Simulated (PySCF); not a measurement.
Compound: Zr(eta5-pyrrolyl)Cl3, C4H4Cl3NZr (singlet state).
Structure used (PBE0-D3(BJ)/def2-SVP), in Å, numbered top down from 1:
```xyz
13
C4H4Cl3NZr angstrom
Zr    -0.1117   -0.3114   -1.2816
N     -0.7465   -1.0664    0.8782
C     -1.2111    0.2141    0.8393
C     -0.1483    1.1413    0.8622
C      1.0321    0.3709    0.9389
C      0.6120   -0.9752    0.9545
H     -2.2802    0.4210    0.7721
H     -0.2245    2.2260    0.8056
H      2.0583    0.7345    0.9529
H      1.2332   -1.8718    0.9935
Cl     2.0882   -0.3202   -2.1061
Cl    -1.1375    1.5395   -2.2984
Cl    -1.1334   -2.1546   -2.2890
```

NICS = −σ at a ghost point: NICS(0) at the centroid of the ring atoms, NICS(1) 1 Å to either side along the normal of their mean plane, zz for the tensor component along that normal. Level: GIAO KT2/pcSseg-1 (def2-TZVP on Zr) (PySCF, non-relativistic apart from core potentials, gas phase) on the PBE0-D3(BJ)/def2-SVP geometry, one conformer. Atoms past krypton carry core potentials. Spin–orbit coupling is left out although an atom past zinc is present.

Ring bond lengths (Å): N2–C3 1.363, C3–C4 1.411, C4–C5 1.412, C5–C6 1.410, C6–N2 1.364.

Question: Give the NICS values of each ring in ppm.

Answer: 
```csv
ring,type,NICS(0),"NICS(1), two faces","NICS(1)zz, two faces",rms pucker (Å),"centre to ring atoms, mean (Å)"
N2–C3–C4–C5–C6,5-membered ring with N,-17.2,-11.5 / -25.2,-29.5 / -20.2,0.01,1.18
```

Question: What do they say, and how far can they be read as aromaticity?

Answer: 
- N2–C3–C4–C5–C6: mean NICS(1)zz -24.9 ppm, shielded. C3, C4, C5, C6 have four or more neighbours, so the value isn't read as a sign of a π ring current. The two faces differ by 9.3 ppm, so no symmetry operation interchanges them.

Question: List the ring angles.

Answer: 
- N2–C3–C4–C5–C6: N2 106.2°, C3 111.1°, C4 105.8°, C5 105.8°, C6 111.1°; sum 540.0° against 540° for a flat convex ring.

Question: How do the values depend on the level or the medium?

Answer: 
```
                               level  NICS(0), N2–C3–C4–C5–C6  mean NICS(1)zz, N2–C3–C4–C5–C6
 KT2/pcSseg-1 (def2-TZVP on Zr), gas                    -17.2                           -24.9
PBE0/pcSseg-1 (def2-TZVP on Zr), gas                    -17.3                           -27.3
```

The geometry is the same throughout.

On one thread of an Intel Xeon at 2.50 GHz, shared host with 64 logical CPUs at a one-minute load of 58, this took 2.9 min wall and 1.3 GiB of memory at its peak. This is the whole shielding run at KT2/pcSseg-1 (def2-TZVP on Zr), SCF included.
